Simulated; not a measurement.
Program: an electronic-structure code. Geometries: PBE0-D4/def2-TZVP. ΔE: electronic, gas phase. CCSD(T)/CBS is the MP2 limit (def2-TZVPP, def2-QZVPP) plus CCSD(T) − MP2 in def2-TZVPP, frozen cores. This one scheme is used for every species. Functionals use def2-TZVPP. For Se outer-core shells are correlated without core-valence functions, which leaves a few kJ/mol of doubt a bond. Scalar relativity is left out up to krypton. Each species was taken in one conformer, which may not be the lowest. Close contacts that the SMILES don't draw, and that count in the energies: Se···Al 2.72 Å in `[OH][AlH][CH2][SeH]`.

`[OH][AlH][CH2][SeH]` + `O[SiH2]F` → `F[SiH2]OC[SeH]` + `[OH][AlH2]`  (substitution at a C–Al bond)

```tsv
level	ΔE (kcal/mol)
BLYP-D4	21.2
CAM-B3LYP-D4	21.8
ωB97X-V	22.7
PBE-QIDH	26.0
revPBE	24.8
LC-ωPBE	24.8
HF/def2-TZVPP	21.1
SCS-MP2/def2-TZVPP	24.5
```

**Question.** What does CCSD(T)/CBS give? (An estimate is asked.)

**Answer.** The calculation gave: +25.6 kcal/mol. The listed levels differ from it by -4.4, -3.8, -2.9, 0.4, -0.8, -0.8, -4.5, -1.1 kcal/mol.

Largest T1 diagnostic among the species: 0.012.

Leaving LDA and LC-ωPBE aside and taking each functional with its dispersion term where it has one, the values spread over 4.8 kcal/mol, from BLYP-D4 to PBE-QIDH. LDA lies −0.8 kcal/mol from PBE without D4. The D4 term adds −0.8 kcal/mol with B3LYP and −0.4 kcal/mol with PBE0; it sums over pairs of atoms, weighted by their polarisabilities, and B3LYP, whose exchange is more repulsive, gets the larger term. In def2-TZVPP, CCSD(T) changes the Hartree–Fock value by +3.8 kcal/mol (the triples alone add +0.4 kcal/mol) and MP2 changes it by +5.5 kcal/mol.

B3LYP here is the variant with VWN-RPA as its local correlation; programs differ in this.

CCSD(T)/CBS has its own doubt, a few kJ/mol and more with outer-core shells, so smaller differences from it don't rank the levels.

Wall times of runs on species here (5 to 10 atoms): BLYP-D4/def2-TZVPP single point (4 runs), 0.55 to 2.1 s each; LC-wPBE/def2-TZVPP single point (3 runs), 0.86 to 2.7 s each; MP2/def2-QZVPP single point (3 runs), 7.5 to 26 s each; PBE0-D4/def2-TZVP vibrational analysis (4 runs), 22 s to 2.2 min each. They ran on 2 to 4 threads of Arm Neoverse V1 or Intel Xeon Platinum 8488C (where recorded). Some hosts were shared with other jobs. The program was a development build.
